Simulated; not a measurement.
Reaction (cleavage of the Si–B bond): `[SiH3]BB1CC1` + `O[BH][AlH2]` → `[AlH2][BH]O[SiH3]` + `BB1CC1`

Gas-phase electronic energies from the program, PBE0-D4/def2-TZVP geometries. CCSD(T)/CBS is the MP2 limit (def2-TZVPP, def2-QZVPP) plus CCSD(T) − MP2 in def2-TZVPP, frozen cores. Functionals use def2-TZVPP. B3LYP here is the variant with VWN-RPA as its local correlation; programs differ in this. One conformer a species, not always the lowest.

(1) Is it downhill or uphill in electronic energy at CCSD(T)/CBS, and by how much? (An estimate is asked.)

(2) What do these levels give: PBE-D4, B3LYP-D4, ωB97X-V, ωB97M-V, B2PLYP, PBE, B3LYP, MP2/def2-TZVPP, CCSD(T)/def2-TZVPP, MP2/def2-QZVPP, HF/CBS(def2), MP2/CBS(def2)? (Best estimate.)

Largest T1 diagnostic among the species: 0.016.

## Answers

(1) The calculation gave: Downhill: ΔE = -19.3 kcal/mol.

(2) Computed: PBE-D4 -12.7, B3LYP-D4 -19.2, ωB97X-V -19.3, ωB97M-V -19.5, B2PLYP -20.3, PBE -12.9, B3LYP -19.6, MP2/def2-TZVPP -20.5, CCSD(T)/def2-TZVPP -18.9, MP2/def2-QZVPP -21.0, HF/CBS(def2) -27.8, MP2/CBS(def2) -20.9 kcal/mol.

From PBE to PBE0 (25 % exact exchange), in def2-TZVPP and without D4, ΔE moves by −2.4 kcal/mol. In def2-TZVPP, CCSD(T) changes the Hartree–Fock value by +8.3 kcal/mol (the triples alone add +1.3 kcal/mol) and MP2 changes it by +6.7 kcal/mol.

Wall-clock times of runs on species here (7 to 13 atoms): PBE0-D4/def2-TZVPP single point (4 runs), 0.7 to 3 s each on 2 to 4 threads; PBE0-D4/def2-TZVP vibrational analysis (3 runs), 17 s to 1.7 min each on 2 threads. They ran on various AMD EPYC, Arm Neoverse and Intel Xeon processors. The hosts were shared, so the times are rough. The program was a development build.
